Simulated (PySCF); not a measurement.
Work out the structure from these simulated measurements.

Elements present: C, F, Ge, H and S. Monoisotopic mass: 217.9432 u.

| Quantity | Value |
| --- | --- |
| Valence photoelectron | vertical ionisation energy: 9.25 eV [ΔSCF PBE0/def2-SVPD] |
| Triplet | lowest triplet excitation (Tamm–Dancoff): 4.98 eV [TDA PBE0/def2-SVPD] |
| 1H NMR | chemical shifts (computed TMS as zero) by class: 4.70 (1 H), 4.53 (1 H), 4.21 (1 H), 2.03 (2 H), 1.79 (2 H) ppm [GIAO KT3/pcSseg-1] |
| NMR, other nuclei | isotropic shieldings of nuclei other than C and H, by class: 218 (3 F), 348 (1 S), 1459 (1 Ge) ppm [GIAO KT3/pcSseg-1] |
| Polarisability | 101.8 au [PBE0/def2-SVPD] |
| 13C NMR | chemical shifts (computed TMS as zero) by class: 135.7 (1 C), 46.9 (1 C), 28.3 (2 C) ppm [GIAO KT3/pcSseg-1] |
| Dipole | 2.77 D [PBE0/def2-SVPD] |
| Rotational structure | rotational constants A, B, C: 2.685, 0.415, 0.393 GHz [PBE0-D3(BJ)/def2-SVP] |
| UV, first state | lowest singlet excitation: 5.49 eV (226 nm, f = 0.005) [TDDFT PBE0/def2-SVPD] |

Electronic properties: PySCF, gas phase, density fitting. Levels stand in brackets. One conformer (not necessarily the lowest) at the PBE0-D3(BJ)/def2-SVP geometry, without solvent, vibrations or thermal averaging. The calculation is non-relativistic and has no spin–orbit coupling, an omission that weighs most on germanium. NMR classes are plain means over equivalent atoms (diastereotopic ones count apart unless rotation or inversion swaps them), as if these changed places fast.

Problem. Which formula fits the mass and the elements?

Solution. C4H7F3GeS (calculated 217.9432). No other formula that holds each of these elements comes within 0.0003 u with a fitting electron parity and a possible valence count.

Problem. What is the compound? Reason from the data.

Solution. Numbering: `[F:1][C:2]([F:3])([F:4])[S:5][CH:6]1[CH2:7][GeH2:8][CH2:9]1`. 4 carbons fall into 3 classes; from least to most shielded: CF3 carbon [C2] (135.7 ppm), ring sp3 carbon bound to sulfur [C6] (46.9 ppm), ring sp3 carbon bound to germanium [C7/C9] (28.3 ppm, 2 C, up to 7.6 ppm apart in this geometry). Hydrogen classes from least to most shielded: 1 H on a germanium bonded to 2 C and 2 H, Ge8 (4.70 ppm), 1 H on a germanium bonded to 2 C and 2 H, Ge8 (4.53 ppm), 1 H on an sp3 carbon bound to sulfur, C6 (4.21 ppm), 2 H on 2 like atoms (sp3 carbon bound to germanium), C7/C9 (2.03 ppm), 2 H on 2 like atoms (sp3 carbon bound to germanium), C7/C9 (1.79 ppm). The other shieldings belong to: 218 ppm, fluorine of a CF3 group [F1/F3/F4]; 348 ppm, sulfide sulfur [S5]; 1459 ppm, germanium bonded to 2 C and 2 H [Ge8]. S1 is mainly HOMO→LUMO (weight 0.81); the largest Löwdin shares of the orbital it empties are 0.64 on the sulfide sulfur, 0.09 on an sp3 carbon bound to germanium, 0.07 on the sp3 carbon bound to sulfur and 0.06 on the CF3 carbon, of the orbital it fills 0.29 on the sulfide sulfur, 0.20 on the germanium bonded to 2 C and 2 H, 0.08 on an sp3 carbon bound to germanium and 0.07 on the sp3 carbon bound to sulfur. The optimised geometry has point group C1 and is an asymmetric top. Structure: `FC(F)(F)SC1[CH2][GeH2][CH2]1`. The assignments are read from this structure; whether some other isomer fits the data as well wasn't checked. NMR values of atoms bound to Ge lack the spin–orbit term that these neighbours bring.

The values belong to the conformer `[F:1][C:2]([F:3])([F:4])[S:5][CH:6]1[CH2:7][GeH2:8][CH2:9]1`: F1–C2–S5–C6 -175°, C2–S5–C6–C7 172°.

Wall time of the runs with 16 atoms in the input: KT3/pcSseg-1 NMR shielding, 2.2 min; PBE0-D3(BJ)/def2-SVP geometry optimisation, 7.1 min; TDDFT PBE0/def2-SVPD, 11 min. They ran on one thread of Intel Xeon at 2.5 GHz. Each time covers all that its run computed. The hosts were shared, so the times are rough.
